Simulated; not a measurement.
A set of 12 reactions (ligand exchange), with CCSD(T)/CBS values in kJ/mol:

```json
{"reaction": "`O=[CH][GaH][SiH3]` + `CO[Si](O)(O)O` → `CO[Si](O)(O)O[SiH3]` + `O=[CH][GaH2]`", "ΔE": "-88.1"}
{"reaction": "`CB[Si](Cl)(Cl)Cl` + `O[SiH3]` → `[SiH3]O[Si](Cl)(Cl)Cl` + `BC`", "ΔE": "-132.6"}
{"reaction": "`O[SiH2]S[SiH2]F` + HI → `F[SiH2]I` + `O[SiH2]S`", "ΔE": "-14.2"}
{"reaction": "`C[NH][Ga]([CH3])[CH3]` + NH₃ → `[CH3][Ga]([CH3])[NH2]` + CH₃NH₂", "ΔE": "2.7"}
{"reaction": "`PS[CH2][SnH3]` + H–F → `[F][SnH3]` + `CSP`", "ΔE": "-68.1"}
{"reaction": "`C=C1OC1[SiH3]` + `C=C[SiH2]S` → `C=C[SiH2]S[SiH3]` + `C=C1CO1`", "ΔE": "-71.4"}
{"reaction": "`SB[B]1[CH2][GeH2]1` + H–F → `F[B]1[CH2][GeH2]1` + `BS`", "ΔE": "-98.6"}
{"reaction": "`CC#CB(O)[SiH3]` + `CCNC` → `CCN(C)[SiH3]` + `CC#CBO`", "ΔE": "-58.2"}
{"reaction": "`N#[C][Sn]([F])([F])[Cl]` + HCl → `[F][Sn]([F])([Cl])[Cl]` + `C#N`", "ΔE": "-79.2"}
{"reaction": "`C[O][Al]([OH])[O]C` + CH₃OH → `C[O][Al]([O]C)[O]C` + H₂O", "ΔE": "-3.9"}
{"reaction": "`CC#CB(O)[SiH3]` + H–F → `OB(F)[SiH3]` + `C#CC`", "ΔE": "-88.5"}
{"reaction": "`C=C1OC1[SiH3]` + `CN[SiH2]F` → `CN([SiH3])[SiH2]F` + `C=C1CO1`", "ΔE": "-58.0"}
```

Program: an electronic-structure code. Geometries: PBE0-D4/def2-TZVP. ΔE: electronic, gas phase. CBS: MP2 limit from def2 TZ/QZ plus the TZ coupled-cluster correction, frozen cores. This one scheme is used for every species. DFT in def2-TZVPP. B3LYP here is the variant with VWN-RPA as its local correlation; programs differ in this. def2 core potentials past Kr. For Ga, Ge, I, Sn outer-core shells are correlated without core-valence functions, which leaves a few kJ/mol of doubt a bond. Scalar relativity is left out up to krypton. Each species was taken in one conformer, which may not be the lowest.

Q: Give the mean, mean absolute and largest difference (level minus CCSD(T)/CBS, kJ/mol) for: r2SCAN-D4, PBE0-D4, B3LYP-D4, ωB97X-V, B2PLYP, r2SCAN, B3LYP, MP2/def2-TZVPP, SCS-MP2/def2-TZVPP, CCSD(T)/def2-TZVPP, HF/def2-QZVPP, SCS-MP2/def2-QZVPP, MP2/CBS(def2), CCSD/CBS(def2). (An estimate is asked.)

A: Computed: 
| level | mean | mean absolute | largest |
| --- | --- | --- | --- |
| r2SCAN-D4 | -1.0 | 5.4 | -17.5 |
| PBE0-D4 | 3.3 | 5.4 | 14.9 |
| B3LYP-D4 | -2.3 | 3.8 | -14.6 |
| ωB97X-V | -3.4 | 5.2 | -18.1 |
| B2PLYP | -3.4 | 5.2 | -18.4 |
| r2SCAN | -1.3 | 6.1 | -19.9 |
| B3LYP | -3.6 | 8.9 | -29.9 |
| MP2/def2-TZVPP | -0.3 | 3.9 | 8.7 |
| SCS-MP2/def2-TZVPP | -3.1 | 4.8 | -12.2 |
| CCSD(T)/def2-TZVPP | 0.8 | 2.5 | 8.9 |
| HF/def2-QZVPP | -17.2 | 18.1 | -43.7 |
| SCS-MP2/def2-QZVPP | -4.0 | 4.4 | -12.9 |
| MP2/CBS(def2) | -1.1 | 4.3 | -8.5 |
| CCSD/CBS(def2) | -2.3 | 2.5 | -5.3 |

The largest T1 diagnostic in the set is 0.017, for `O=[CH][GaH][SiH3]` (customary mark 0.02).

CCSD(T)/CBS is a level of theory with its own doubt, and the functionals carry their triple-zeta basis error, so these figures describe this set and don't rank the functionals.

Wall times of runs on species here (2 to 16 atoms): PBE0-D4/def2-TZVPP single point (43 runs), 0.15 to 8 s each on 2 to 4 threads, plus one NVIDIA H100 GPU for 4 of the runs; CCSD(T)/def2-QZVPP single point (9 runs), 0.75 to 87 s each on 2 threads, plus one NVIDIA H100 GPU for one of the runs; MP2/def2-QZVPP single point (33 runs), 3.2 to 60 s each on 2 to 4 threads, plus one NVIDIA H100 GPU for 4 of the runs; PBE0-D4/def2-TZVP vibrational analysis (39 runs), 0.8 s to 5 min each on 2 to 4 threads, plus one NVIDIA H100 GPU for 2 of the runs. They ran on various AMD EPYC, Arm Neoverse and Intel Xeon processors (where recorded). Some hosts and some GPUs were shared, so the times are rough. The program was a development build.
